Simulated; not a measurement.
Species: BiI, net charge 0, triplet state. SMILES: [Bi][I]

Atoms: Bi1, I2. Bonds: Bi1-I2.

Optimised bond lengths (Å) and angles (degrees) at several levels: r2SCAN/def2-TZVP with the program; B3LYP-D3(BJ)/def2-TZVP with the program; wB97X-V/def2-TZVP with the program.

```tsv
coordinate	r2SCAN/def2-TZVP	B3LYP-D3(BJ)/def2-TZVP	wB97X-V/def2-TZVP
Bi1-I2	(withheld)	2.802	2.756
```

### Question
Some entries are withheld; supply them.

### Answer

- Bi1-I2, r2SCAN/def2-TZVP: 2.779
